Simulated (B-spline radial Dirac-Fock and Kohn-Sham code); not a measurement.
## Pu⁷⁺: input and output of one calculation

ΔSCF core binding energies without Breit or QED terms, calculated with a radial atomic solver.

Input (task.json):

```json
{"items": [{"Z": 94, "q": 7, "cfg": [[1, 0, 2], [2, 0, 2], [2, 1, 6], [3, 0, 2], [3, 1, 6], [3, 2, 10], [4, 0, 2], [4, 1, 6], [4, 2, 10], [4, 3, 14], [5, 0, 2], [5, 1, 6], [5, 2, 10], [5, 3, 3], [6, 0, 2], [6, 1, 4]], "A": 244, "rrms": 5.8948, "do": "settings", "holes": ["K", "L3", "M5"],
  "settings": [{"rel": "dirac", "method": "hf", "nuc": "fermi", "radius_factor": 1.0, "rmax": 45.0, "h": 0.3, "order": 7, "points": 10, "c_factor": 1.0, "maxit": 60, "damp": 0.5, "ndamp": 3, "tol": 1e-08}]}]}
```

Command: `python xray2_run.py task.json out`

Ground-state iterations:

```
iter   energy (Ha)        error
   1   -29628.19977899  3.85e+00
   2   -29642.27924532  5.03e-01
   3   -29644.93409655  1.40e-01
   4   -29645.15283691  5.33e-02
   5   -29645.17778842  1.68e-02
   6   -29645.18058395  4.52e-03
   7   -29645.18080851  3.89e-04
   8   -29645.18080986  7.88e-05
   9   -29645.18080990  1.83e-06
  10   -29645.18080990  2.89e-07
```

The ground state converged in 10 iterations, with total energy -29645.18081 Ha, virial ratio 1.80873 and highest orbital energy -96.30 eV. ΔSCF binding energies: K (1s) 122679.1 eV, L3 (2p3/2) 18222.9 eV, M5 (3d5/2) 3889.9 eV.
